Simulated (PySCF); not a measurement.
C3H4FNSSi, SMILES Fc1scnc1[SiH3]. Heavy atoms are numbered as in [F:1][c:2]1[s:3][cH:4][n:5][c:6]1[SiH3:7]. Hydrogens are named by the atom that carries them.

Geometry optimised at ωB97X-D3(BJ)/def2-SVP. The structure was generated by enumeration, and PubChem lists no compound with its InChIKey, so it may never have been made.

These are PySCF with PBE/def2-TZVP values and carry that method's errors.

ESP charges are fitted to the potential on shells at 1.4 to 2.0 van der Waals radii. Atomic charges (e), one atom of each kind:

| atom | meta-Löwdin | ESP fit | Löwdin | IAO |
|---|---|---|---|---|
| F1 | -0.21 | -0.09 | 0.24 | -0.22 |
| C2 | 0.14 | 0.10 | -0.55 | 0.12 |
| S3 | 0.26 | 0.02 | ___ | 0.31 |
| C4 (CH) | -0.14 | 0.00 | -0.48 | -0.17 |
| N5 | -0.22 | -0.41 | ___ | -0.25 |
| C6 | -0.20 | 0.21 | -0.39 | -0.25 |
| Si7 (SiH3) | 0.43 | 0.02 | 0.29 | 0.57 |
| H on C4 | 0.15 | 0.18 | ___ | 0.18 |
| H on Si7 | -0.07 | 0.00 | ___ | -0.10 |

Task: Complete the blanks. (Estimate from the structure and the level; the computed values follow.)

Result: 
- S3, Löwdin: 0.70
- N5, Löwdin: 0.13
- H on C4, Löwdin: 0.13
- H on Si7, Löwdin: -0.02

Computed Mayer and Wiberg (Löwdin basis) orders of the bonds:
```json
[
 {"bond": "F1–C2", "Mayer": "1.14", "Wiberg": "1.82"},
 {"bond": "C2–S3", "Mayer": "1.26", "Wiberg": "1.53"},
 {"bond": "S3–C4", "Mayer": "1.22", "Wiberg": "1.57"},
 {"bond": "C4–N5", "Mayer": "1.74", "Wiberg": "2.07"},
 {"bond": "C2–C6", "Mayer": "1.55", "Wiberg": "1.71"},
 {"bond": "N5–C6", "Mayer": "1.17", "Wiberg": "1.48"},
 {"bond": "C6–Si7", "Mayer": "0.97", "Wiberg": "1.09"}
]
```
